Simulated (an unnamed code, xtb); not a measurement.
## Isomers of CH3F2In in order of energy

3 gas-phase structures of CH3F2In, found in a search over its isomers (lower ones may exist). Each was relaxed with GFN2-xTB:

A. `[CH3][In]([F])[F]`, a singlet
B. `F[CH2][InH][F]`, a singlet
C. `F[CH](F)[InH2]`, a singlet

Question: Which do you expect lowest at r2SCAN-D4/def2-SVP, and how would the others follow?

Answer: Calculated order at r2SCAN-D4/def2-SVP: A (0.0), B (40.0), C (69.4) kcal/mol.

Energies above the lowest of each column, in kcal/mol; the last columns are at B3LYP-D3(BJ)/def2-SVP geometries:

```
structure  GFN2-xTB  HF/STO-3G  r2SCAN-D4/def2-SVP  B3LYP-D3(BJ)/def2-SVP  CCSD(T)/def2-TZVP
        A       0.0        0.0                 0.0                    0.0                0.0
        B      35.3       19.1                40.0                   38.1               43.7
        C      72.3       30.1                69.4                   65.4               76.5
```

Every level run on A puts it lowest or level with the lowest. Some further structures that were screened fall inside this span and aren't listed. Flexible structures stand in one conformer each, not always the lowest. A keeps a small imaginary mode. Atoms past krypton carry core potentials in the def2 sets, without spin–orbit terms.

Programs: unnamed code, xtb 6.7.1.

Wall time of the runs with 7 atoms in the input: unnamed code (15 runs), 0.3 to 57 s each. They ran on 2 threads of Intel Xeon Platinum 8488C (Sapphire Rapids). Each time covers all that its run computed. The hosts were shared with other jobs. The unnamed code was a development build.
